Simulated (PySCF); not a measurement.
# [La(C6H6)(BH4)2]+ at several levels of theory

Computed with PySCF 2.14.0 (density fitting, no spin-orbit coupling) at the geometry relaxed with B3LYP:

```xyz
23
[La(C6H6)(BH4)2]+ (singlet; a saddle point, relaxed within its symmetry)
La    0.0000    0.0000   -0.9602
C     1.2196    0.7028    1.8861
C     0.0000    1.4052    1.8820
C    -1.2196    0.7028    1.8861
C    -1.2196   -0.7028    1.8861
C     0.0000   -1.4052    1.8820
C     1.2196   -0.7028    1.8861
H     2.1664    1.2485    1.9098
H     0.0000    2.4986    1.9112
H    -2.1664    1.2485    1.9098
H    -2.1664   -1.2485    1.9098
H     0.0000   -2.4986    1.9112
H     2.1664   -1.2485    1.9098
B     2.1685    0.0000   -2.3307
H     3.1563    0.0000   -3.0103
H     2.3877    0.0000   -1.0961
H     1.4104   -0.9914   -2.5325
H     1.4104    0.9914   -2.5325
B    -2.1685    0.0000   -2.3307
H    -3.1563    0.0000   -3.0103
H    -2.3877    0.0000   -1.0961
H    -1.4104    0.9914   -2.5325
H    -1.4104   -0.9914   -2.5325
```

```json
{"level": "B3LYP", "basis": "La lcecp-1-SVP with ECP46, C def2-SVP, H def2-SVP, B def2-SVP", "state": "singlet", "HOMO (eV)": "-12.45", "gap (eV)": "5.43", "charge on La1 (e)": "0.81", "population of f-type functions on La1 (polarisation alone where 4f lies in the core)": "0.06", "dipole about the centre of mass (D)": "6.27", "largest force component (eV/Å)": "0.01"}
```

In the lcecp rows the 4f levels are missing from HOMO and gap, and the state counts the valence alone.

Charges are Mulliken's, which hang on the basis. The relaxation used the grid (50, 194), these runs (75, 302) or, all-electron (x2c bases, spin-free X2C Hamiltonian), (99, 590).

Problem. Order these levels, in the first row's basis, by the HOMO–LUMO gap they give here, smallest first.
A. wB97X
B. TPSS
C. CAM-B3LYP
D. revPBE

Solution. D (3.89 eV), B (4.19 eV), C (8.18 eV), A (10.16 eV).

Problem. And their other results?

Solution. 
```csv
level,state,HOMO (eV),gap (eV),charge on La1 (e),population of f-type functions on La1 (polarisation alone where 4f lies in the core),dipole about the centre of mass (D),largest force component (eV/Å)
CAM-B3LYP,singlet,-14.05,8.18,0.88,0.06,6.42,0.26
wB97X,singlet,-15.04,10.16,1.00,0.07,6.35,0.52
TPSS,singlet,-11.54,4.19,0.88,0.06,6.19,0.16
revPBE,singlet,-11.31,3.89,0.73,0.06,5.94,0.29
```

In the first row's basis the gap widens with exact exchange: 3.9 to 4.2 eV for revPBE, TPSS (none); 5.4 eV for B3LYP (a fixed share); 8.2 to 10.2 eV for CAM-B3LYP, wB97X (rising or full at long range).

Run times: 5 timed runs behind this (inputs of 23 atoms) took 16 to 28 s of wall time each (median 24 s), on 4 threads of Arm Neoverse V2. The hosts were shared, so the times are rough.
